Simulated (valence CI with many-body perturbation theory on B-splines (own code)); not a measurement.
**Rg VIII: electric-dipole lines**

Calculated by valence CI with perturbative core correlation (CI+MBPT): four valence electrons over a frozen Dirac-Fock core [Rn] 5f14, radial functions for each j: 7 s, 7 p, 8 d, 6 f, 4 g, 1 h, with the one-electron correlation potential Σ1, the two-electron term Σ2, the three-electron term Σ3, Breit, model QED; selected CI, second order for the rest, scaled by the run's own slope (own B-spline code, finite nucleus).

No measured spectrum was set against this ion. As an estimate, terms of the open shell hold to 2 to 4 % of their energy, and close levels can change places; different configurations can be misplaced against each other by 1,000 to 8,000 cm⁻¹. The list stops below the first excitations out of the core. The start configuration was taken from a lighter ion of the sequence.

Lines 351 to 400 of 526 in falling wavelength, among levels below 35.674 eV, chosen from the strongest by gf and those to the six lowest levels. Wavelengths and rates use the calculated energies, so an error of 2000 cm⁻¹ moves a line at 54.40 nm by 1.1 % and its rate by three times that or more. Electric multipoles are in the length gauge, E1 and E2 with the static RPA response of the core. Weak lines are less certain than strong ones. Lines between different terms over intervals too small for the method are left out, as are lines whose strength nearly cancels. Where a level lies close to another of its J and parity, the split of strength between their lines is uncertain. The highest levels of a list are the least certain.

Levels are named by their leading jj configuration (3d3/2^4 stands for four electrons in 3d with j = 3/2), which in mixed levels can hold well under half, so a name can repeat and another be missing. Letters in brackets count levels of one name in rising energy.

```tsv
λ vac (nm)	Upper	Lower	A (s⁻¹)	S (a.u.)
54.40	(6d3/2 6d5/2^2 7p1/2) J=3 [a]	(6d3/2^2 6d5/2^2) J=3 [b]	1.91e+08	1.06e-01
54.36	(6d3/2^3 7p3/2) J=1	(6d3/2^3 7s) J=1	4.76e+09	1.13e+00
54.27	(6d3/2 6d5/2^2 7p1/2) J=2 [b]	(6d3/2^2 6d5/2^2) J=2 [c]	5.84e+07	2.30e-02
54.19	(6d3/2^3 7p3/2) J=3	(6d3/2 6d5/2^3) J=4 [a]	1.64e+08	9.01e-02
54.18	(6d3/2^2 7s 7p1/2) J=2	(6d3/2 6d5/2^3) J=1 [a]	1.81e+08	7.11e-02
54.17	(6d3/2 6d5/2^2 7p1/2) J=3 [a]	(6d3/2^2 6d5/2^2) J=2 [b]	5.93e+07	3.26e-02
53.97	(6d3/2 6d5/2^2 7p1/2) J=3 [b]	(6d3/2^2 6d5/2^2) J=4 [c]	3.51e+08	1.91e-01
53.85	(6d3/2^3 7p3/2) J=3	(6d3/2^2 6d5/2^2) J=2 [d]	2.00e+09	1.08e+00
53.66	(6d3/2 6d5/2^2 7p1/2) J=5 [b]	(6d3/2^2 6d5/2^2) J=4 [c]	1.26e+09	1.06e+00
53.57	(6d3/2 6d5/2^2 7p1/2) J=3 [c]	(6d3/2^2 6d5/2^2) J=4 [c]	7.53e+08	4.00e-01
53.52	(6d3/2^3 7p3/2) J=2	(6d3/2^2 6d5/2^2) J=2 [d]	5.74e+08	2.17e-01
53.43	(6d3/2 6d5/2^2 7p1/2) J=1 [b]	(6d3/2^2 6d5/2^2) J=2 [c]	7.81e+08	1.76e-01
53.40	(6d3/2^2 6d5/2 7p1/2) J=4 [a]	(6d3/2^3 6d5/2) J=3	1.26e+09	8.53e-01
53.38	(6d3/2^3 7p3/2) J=2	(6d3/2^3 7s) J=1	3.11e+09	1.17e+00
53.35	(6d3/2 6d5/2^2 7p1/2) J=5 [a]	(6d3/2^2 6d5/2^2) J=4 [b]	8.95e+07	7.38e-02
53.24	(6d3/2^2 6d5/2 7p1/2) J=1 [a]	(6d3/2^3 6d5/2) J=2	6.67e+07	1.49e-02
52.86	(6d3/2 6d5/2^2 7p1/2) J=3 [b]	(6d3/2^2 6d5/2^2) J=2 [c]	1.65e+08	8.40e-02
52.77	(6d3/2^2 6d5/2 7p1/2) J=3 [c]	(6d3/2^2 6d5/2^2) J=4 [a]	8.85e+07	4.49e-02
52.72	(6d3/2 6d5/2^2 7p1/2) J=4 [a]	(6d3/2^2 6d5/2^2) J=5	1.15e+09	7.46e-01
52.72	(6d3/2^2 7s 7p1/2) J=2	(6d3/2^3 7s) J=1	1.40e+09	5.07e-01
52.69	(6d3/2 6d5/2^2 7p1/2) J=4 [c]	(6d3/2^2 6d5/2^2) J=4 [c]	7.52e+08	4.89e-01
52.69	(6d3/2^2 6d5/2 7p1/2) J=2 [b]	(6d3/2^3 6d5/2) J=3	2.00e+09	7.22e-01
52.68	(6d3/2^2 6d5/2 7p1/2) J=4 [a]	(6d3/2^3 6d5/2) J=4	1.51e+08	9.83e-02
52.63	(6d3/2 6d5/2^2 7p1/2) J=4 [b]	(6d3/2^2 6d5/2^2) J=4 [b]	1.26e+08	8.14e-02
52.60	(6d3/2 6d5/2^2 7p1/2) J=2 [a]	(6d3/2^2 6d5/2^2) J=3 [b]	1.73e+09	6.22e-01
52.54	(6d3/2 6d5/2^2 7p1/2) J=1 [a]	(6d3/2^2 6d5/2^2) J=2 [b]	1.55e+09	3.33e-01
52.47	(6d3/2 6d5/2^2 7p1/2) J=3 [c]	(6d3/2^2 6d5/2^2) J=2 [c]	1.02e+08	5.09e-02
52.44	(6d3/2 6d5/2^2 7p1/2) J=4 [b]	(6d3/2^2 6d5/2^2) J=3 [b]	5.46e+08	3.50e-01
52.41	(6d3/2^2 6d5/2 7p1/2) J=3 [c]	(6d3/2^2 6d5/2^2) J=2 [a]	5.03e+07	2.50e-02
52.38	(6d3/2 6d5/2^2 7p1/2) J=2 [a]	(6d3/2^2 6d5/2^2) J=2 [b]	3.10e+08	1.10e-01
52.38	(6d3/2 6d5/2^2 7p1/2) J=5 [a]	(6d3/2^2 6d5/2^2) J=6	1.44e+09	1.13e+00
52.22	(6d3/2^2 6d5/2 7p1/2) J=5	(6d3/2^3 6d5/2) J=4	1.21e+09	9.35e-01
52.06	(6d3/2 6d5/2^2 7p1/2) J=3 [d]	(6d3/2^2 6d5/2^2) J=4 [c]	3.63e+08	1.77e-01
51.93	(6d3/2 6d5/2^2 7p1/2) J=2 [c]	(6d3/2^2 6d5/2^2) J=2 [c]	7.55e+08	2.61e-01
51.59	(6d3/2^2 6d5/2 7p1/2) J=3 [b]	(6d3/2^3 6d5/2) J=3	6.88e+08	3.26e-01
51.59	(6d3/2^3 7p3/2) J=3	(6d3/2^2 6d5/2^2) J=4 [c]	3.04e+08	1.44e-01
51.56	(6d3/2^2 6d5/2 7p1/2) J=2 [b]	(6d3/2^3 6d5/2) J=2	4.76e+08	1.61e-01
51.46	(6d3/2 6d5/2^2 7p1/2) J=2 [b]	(6d3/2^2 6d5/2^2) J=3 [b]	5.55e+08	1.87e-01
51.44	(6d3/2 6d5/2^2 7p1/2) J=5 [a]	(6d3/2^2 6d5/2^2) J=5	9.71e+08	7.17e-01
51.41	(6d3/2^2 6d5/2 7p1/2) J=2 [a]	(6d3/2^3 6d5/2) J=1	1.94e+09	6.50e-01
51.41	(6d3/2 6d5/2^2 7p1/2) J=4 [a]	(6d3/2^2 6d5/2^2) J=3 [a]	1.49e+09	8.97e-01
51.31	(6d3/2 6d5/2^2 7p1/2) J=3 [a]	(6d3/2^2 6d5/2^2) J=3 [a]	2.32e+08	1.08e-01
51.25	(6d3/2 6d5/2^2 7p1/2) J=2 [b]	(6d3/2^2 6d5/2^2) J=2 [b]	4.26e+08	1.41e-01
51.24	(6d3/2 6d5/2^2 7p1/2) J=0	(6d3/2^2 6d5/2^2) J=1	4.08e+09	2.71e-01
51.05	(6d3/2 6d5/2^2 7p1/2) J=1 [a]	(6d3/2^2 6d5/2^2) J=1	5.25e+08	1.03e-01
51.03	(6d3/2 6d5/2^2 7p1/2) J=3 [d]	(6d3/2^2 6d5/2^2) J=2 [c]	1.68e+08	7.71e-02
50.96	(6d3/2 6d5/2^2 7p1/2) J=3 [a]	(6d3/2^2 6d5/2^2) J=4 [a]	1.16e+09	5.30e-01
50.91	(6d3/2^2 6d5/2 7p1/2) J=3 [b]	(6d3/2^3 6d5/2) J=4	2.42e+09	1.10e+00
50.91	(6d3/2 6d5/2^2 7p1/2) J=2 [a]	(6d3/2^2 6d5/2^2) J=1	7.47e+08	2.43e-01
50.77	(6d3/2 6d5/2^2 7p1/2) J=4 [b]	(6d3/2^2 6d5/2^2) J=5	6.91e+08	4.02e-01
```

Timing: the run behind this took 4.1 min of wall time on one thread of Arm Neoverse V1. The host was shared with other jobs, which can slow a run.
